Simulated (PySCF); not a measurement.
`[CH3][Cu]<-[P](C)(C)C`, C$_{4}$H$_{12}$CuP

Geometry:
```json
{"atom": "Cu1", "x (Å)": "0.003", "y (Å)": "0.005", "z (Å)": "-1.716"}
{"atom": "P2", "x (Å)": "-0.002", "y (Å)": "0.006", "z (Å)": "0.501"}
{"atom": "C3", "x (Å)": "1.623", "y (Å)": "0.177", "z (Å)": "1.335"}
{"atom": "C4", "x (Å)": "-0.970", "y (Å)": "1.323", "z (Å)": "1.336"}
{"atom": "C5", "x (Å)": "-0.665", "y (Å)": "-1.494", "z (Å)": "1.325"}
{"atom": "H6", "x (Å)": "1.511", "y (Å)": "0.157", "z (Å)": "2.419"}
{"atom": "H7", "x (Å)": "2.082", "y (Å)": "1.117", "z (Å)": "1.032"}
{"atom": "H8", "x (Å)": "2.272", "y (Å)": "-0.640", "z (Å)": "1.020"}
{"atom": "H9", "x (Å)": "-0.590", "y (Å)": "2.296", "z (Å)": "1.025"}
{"atom": "H10", "x (Å)": "-2.012", "y (Å)": "1.247", "z (Å)": "1.028"}
{"atom": "H11", "x (Å)": "-0.900", "y (Å)": "1.232", "z (Å)": "2.419"}
{"atom": "H12", "x (Å)": "-1.698", "y (Å)": "-1.644", "z (Å)": "1.015"}
{"atom": "H13", "x (Å)": "-0.082", "y (Å)": "-2.359", "z (Å)": "1.011"}
{"atom": "H14", "x (Å)": "-0.619", "y (Å)": "-1.396", "z (Å)": "2.410"}
{"atom": "C15", "x (Å)": "0.011", "y (Å)": "-0.005", "z (Å)": "-3.708"}
{"atom": "H16", "x (Å)": "-0.990", "y (Å)": "0.023", "z (Å)": "-4.155"}
{"atom": "H17", "x (Å)": "0.487", "y (Å)": "-0.890", "z (Å)": "-4.144"}
{"atom": "H18", "x (Å)": "0.539", "y (Å)": "0.846", "z (Å)": "-4.153"}
```

Method used: PySCF, GIAO HCTH407/def2-SVP (def2-TZVP on Cu) magnetisability, rotational g tensor and spin-rotation constants, non-relativistic, gas phase. Geometry: GFN2-xTB.

Give the nuclear spin-rotation constants along the inertial axes (H = +C I·J) beside the isotropic shieldings.

Rotational constants 3.6033, 0.9762, 0.9760 GHz. A star marks the isotopologue with that one atom substituted, in its own axes.
```
atom  isotope  Caa (kHz)  Cbb (kHz)  Ccc (kHz)  mean (kHz)  σ (ppm)
 Cu1     63Cu      1.203      3.150      3.149       2.500   1003.9
  P2      31P      4.755      1.242      1.242       2.413    438.3
  H6       1H      0.070     -0.115     -0.115      -0.053     30.9
  H7       1H     -0.408     -0.046     -0.046      -0.167     30.4
  H8       1H     -0.404     -0.046     -0.046      -0.166     30.4
  H9       1H     -0.406     -0.046     -0.046      -0.166     30.4
 H10       1H     -0.408     -0.046     -0.046      -0.167     30.4
 H11       1H      0.070     -0.115     -0.115      -0.053     30.9
 H12       1H     -0.407     -0.046     -0.046      -0.167     30.4
 H13       1H     -0.405     -0.046     -0.046      -0.166     30.4
 H14       1H      0.071     -0.115     -0.115      -0.053     30.9
 H16       1H     -0.317     -0.059     -0.059      -0.145     32.4
 H17       1H     -0.319     -0.059     -0.059      -0.146     32.4
 H18       1H     -0.317     -0.059     -0.059      -0.145     32.4
  C3     13C*      0.459      0.121      0.137       0.239    174.5
 C15     13C*      0.354      0.084      0.084       0.174    202.9
```
Where two moments of inertia are equal or nearly so, the constants along those axes are given as their average.
For the geometry as given, no vibrational averaging.

Cost: the PySCF run behind this (18 atoms in its input) took 51 s of wall time on one thread of Arm Neoverse V1, with a peak memory of 1 GiB. The host was shared with other jobs, which can slow a run.
